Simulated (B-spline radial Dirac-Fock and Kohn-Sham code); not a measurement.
## Cross section and asymmetry of the 6p3/2 subshell of Fm³⁺

System: Fm³⁺, configuration 1s2 2s2 2p6 3s2 3p6 3d10 4s2 4p6 4d10 4f14 5s2 5p6 5d10 5f10 6s2 6p6 7p1 (an excited configuration). The computed 6p3/2 threshold is 61.01 eV; without correlation, outer thresholds are uncertain by 1 to 2 eV. With an open shell the threshold is an average over the terms of the final ion.

The run's input, task.json:

```json
{"items": [{
  "Z": 100,
  "q": 3,
  "cfg": [[1, 0, 2], [2, 0, 2], [2, 1, 6], [3, 0, 2], [3, 1, 6], [3, 2, 10], [4, 0, 2], [4, 1, 6], [4, 2, 10], [4, 3, 14], [5, 0, 2], [5, 1, 6], [5, 2, 10], [5, 3, 10], [6, 0, 2], [6, 1, 6], [7, 1, 1]],
  "A": 257,
  "rrms": 5.8852,
  "do": ["binding", "quiet", "photo", "scan"],
  "hv": [71.5, 100, 108.0, 119.0, 1486.9, 1860.0, 5414.7, 6000, 10600.0, 12000, 15000, 33900.0, 40000, 52500.0, 52700.0, 59318.2]
}]}
```

Run with: `python xray_run.py task.json out`

Calculated with a radial B-spline solver, using Dirac-Hartree-Slater photoionisation with all multipoles and Dirac-Fock thresholds. Interchannel coupling and autoionising resonances are not included, so magnitudes near threshold are approximate.

| kinetic energy (eV) | σ (Mb) | β |
| --- | --- | --- |
| 1.5 | 1.41 | 1.73 |
| 1.9 | 1.39 | 1.73 |
| 2.3 | 1.35 | 1.73 |
| 2.9 | 1.31 | 1.72 |
| 3.7 | 1.27 | 1.71 |
| 4.6 | 1.21 | 1.70 |
| 5.7 | 1.15 | 1.68 |
| 7.2 | 1.08 | 1.64 |
| 9.0 | 0.996 | 1.60 |
| 11.2 | 0.909 | 1.54 |
| 14.0 | 0.814 | 1.46 |
| 17.5 | 0.696 | 1.34 |
| 21.9 | 0.593 | 1.20 |
| 27.4 | 0.504 | 1.04 |
| 34.2 | 0.419 | 0.84 |
| 42.8 | 0.341 | 0.60 |
| 53.5 | 0.274 | 0.34 |
| 66.9 | 0.218 | 0.07 |
| 83.7 | 0.174 | -0.15 |
| 104.7 | 0.138 | -0.31 |
| 130.9 | 0.110 | -0.37 |
| 163.6 | 0.0883 | -0.35 |
| 204.6 | 0.0709 | -0.26 |
| 255.8 | 0.0571 | -0.13 |
| 319.9 | 0.0459 | 0.05 |
| 400.0 | 0.0363 | 0.24 |

The cross section shows no minimum in this range. It is largest at the lowest energy, 1.41 Mb. β ranges from -0.37 (at 130.9 eV) to 1.73.
